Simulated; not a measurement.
Consider the substitution at a C–Ga bond: `C[CH2][GaH][CH3]` + `[SiH3][SeH]` → `CC[Se][SiH3]` + `[CH3][GaH2]`.

Program: an electronic-structure code. Geometries: PBE0-D4/def2-TZVP. ΔE: electronic, gas phase. CCSD(T)/CBS adds triple-zeta CCSD(T) − MP2 to the extrapolated MP2 energy (def2 sets, frozen cores). Functionals use def2-TZVPP. HSE06 is defined as in plane-wave codes. For Ga, Se outer-core shells are correlated without core-valence functions, which leaves a few kJ/mol of doubt a bond. Scalar relativity is left out up to krypton. Each species was taken in one conformer, which may not be the lowest.

`C[CH2][GaH][CH3]`:

```xyz
13

C    -1.061    0.971    1.044
C    -0.041   -0.110    1.379
Ga    0.906   -0.908   -0.165
C     0.543   -0.334   -2.017
H    -1.851    0.593    0.389
H    -1.548    1.370    1.939
H    -0.599    1.816    0.525
H     0.725    0.276    2.063
H    -0.512   -0.933    1.929
H     1.984   -2.036    0.089
H    -0.213    0.450   -2.075
H     0.206   -1.187   -2.614
H     1.461    0.032   -2.484
```

`[SiH3][SeH]`:

Z-matrix (Å, degrees):
```
Si
Se 1 2.279
H 1 1.484 2 111.4
H 1 1.484 2 111.5 3 -122.1
H 1 1.483 2 104.9 3 119.0
H 2 1.469 1 93.0 3 60.4
```

`CC[Se][SiH3]`:

Z-matrix (Å, degrees):
```
C
C 1 1.513
H 1 1.092 2 111.3
H 1 1.093 2 110.1 3 -119.7
H 1 1.092 2 111.3 3 120.6
Se 2 1.972 1 109.7 3 -60.3
H 2 1.090 1 111.4 3 -179.4
H 2 1.090 1 111.4 3 58.9
Si 6 2.265 2 96.7 1 179.4
H 9 1.484 6 106.6 2 -179.8
H 9 1.487 6 111.2 2 60.4
H 9 1.487 6 111.1 2 -60.1
```

`[CH3][GaH2]`:

```xyz
7

C    -0.485    0.409    0.645
Ga    0.582   -0.451   -0.764
H    -0.840   -0.361    1.339
H     0.091    1.135    1.219
H    -1.370    0.897    0.231
H    -0.133   -1.188   -1.958
H     2.155   -0.440   -0.713
```

| level | ΔE (kcal/mol) | difference from CCSD(T)/CBS |
| --- | --- | --- |
| LDA (SPW92) | 6.1 | -0.5 |
| B97M-V | 3.8 | -2.8 |
| PBE0-D4 | 5.6 | -1.0 |
| r2SCANh-D4 | 5.8 | -0.8 |
| BLYP | 5.9 | -0.7 |
| HSE06 | 5.8 | -0.8 |
| CCSD(T)/def2-SVP | 6.6 | 0.0 |
| HF/def2-QZVPP | 4.7 | -1.9 |
| HF/CBS(def2) | 4.7 | -1.9 |
| MP2/CBS(def2) | 6.3 | -0.3 |
| CCSD(T)/CBS | 6.6 | 0 |

Largest T1 diagnostic among the species: 0.012.

Leaving LDA and LC-ωPBE aside and taking each functional with its dispersion term where it has one, the values, not all of them listed here, spread over 2.1 kcal/mol, from B97M-V to CAM-B3LYP-D4. In def2-TZVPP, CCSD(T) changes the Hartree–Fock value by +1.1 kcal/mol (the triples alone add −0.2 kcal/mol) and MP2 changes it by +0.8 kcal/mol.

CCSD(T)/CBS has its own doubt, a few kJ/mol and more with outer-core shells, so smaller differences from it don't rank the levels.

Wall times of runs on species here (6 to 13 atoms): PBE0-D4/def2-TZVPP single point (4 runs), 1.4 to 3.6 s each; CAM-B3LYP-D4/def2-TZVPP single point (4 runs), 1.6 to 4.3 s each; r2SCANh-D4/def2-TZVPP single point (4 runs), 2.1 to 6 s each; B97M-V/def2-TZVPP single point (4 runs), 3.2 to 11 s each; PBE0-D4/def2-TZVP relaxation (4 runs), 6.5 to 42 s each; PBE0-D4/def2-TZVP vibrational analysis (4 runs), 33 s to 3.2 min each. They ran on 2 to 4 threads of Arm Neoverse V1 (where recorded). Some hosts were shared, and the program was a development build.
